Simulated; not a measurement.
Two structures of CH$_{5}$BFNO, closed shell, reached by relaxing down either side of one saddle point (PBE0-D4/def2-TZVP). Energies are electronic, without zero-point energy. Computed with an electronic-structure code (basis: def2-TZVPP and def2-QZVPP); correlated methods freeze the cores. Extrapolation: Hartree–Fock as exp(−7.88 √X), correlation as X^−2.97. First:

| atom | x (Å) | y (Å) | z (Å) |
| --- | --- | --- | --- |
| B1 | -0.4558 | 0.3353 | -0.4646 |
| O2 | 0.3072 | -0.6346 | 0.1051 |
| C3 | 1.0481 | -0.3651 | 1.2769 |
| N4 | -1.1920 | 0.0752 | -1.6270 |
| H5 | -1.1845 | -0.8218 | -2.0753 |
| F6 | -0.5104 | 1.5611 | 0.0872 |
| H7 | 1.5657 | -1.2830 | 1.5559 |
| H8 | 0.3970 | -0.0605 | 2.1009 |
| H9 | 1.7880 | 0.4224 | 1.1094 |
| H10 | -1.7632 | 0.7710 | -2.0686 |

Second:

```xyz
10
angstrom
B -0.9338 0.5793 -0.4595
O -0.1934 -0.6492 0.2258
C 1.0111 -0.4203 0.9777
N -1.0248 0.3057 -1.7462
H -0.0400 -1.1206 -0.6187
F -1.1873 1.4727 0.5053
H 1.3663 -1.3754 1.3605
H 0.7396 0.2376 1.7988
H 1.7638 0.0533 0.3456
H -1.5013 0.9168 -2.3893
```

Q: Which bonds change from the first to the second?

A: CH₅BFNO ([CH3][O][B]([NH2])[F]) → BNHF ([NH][B][F]) + CH₄O ([CH3][OH]) (still joined by a long B–O bond); bonds formed: O2–H5; bonds broken: N4–H5; bonds weakened to dative contacts: B1–O2.

Q: Give the saddle point's structure and its height above each. (An estimate is asked for; the value comes from the calculation.)

A: By the calculation: 68.70 kcal/mol above the first and 4.29 kcal/mol above the second (CCSD(T) at an estimated basis limit (MP2 extrapolated from triple and quadruple zeta, plus CCSD(T) − MP2 in triple zeta)).
```xyz
10
angstrom
B -0.9501 0.5941 -0.3351
O -0.2475 -0.6230 0.3029
C 1.0098 -0.4336 0.9565
N -0.9017 0.2330 -1.6225
H -0.2242 -0.8308 -0.7741
F -1.3285 1.5391 0.5157
H 1.4014 -1.4101 1.2365
H 0.8384 0.1656 1.8496
H 1.7096 0.0789 0.2918
H -1.3071 0.6866 -2.4214
```

T1 diagnostic: at most 0.014.

Labels in which every atom is bracketed show which atoms are joined, not bond orders.

For scale, one of the runs: CCSD(T)/def2-TZVPP, 225 basis functions, launched by `dft run in.yaml --threads 4 --pin off --events-out ev --progress --plain --max-ram 9574MiB`. The run took 90 s on 4 CPU threads of an Arm Neoverse V1 (shared host), with 4 GiB of host memory at its peak.
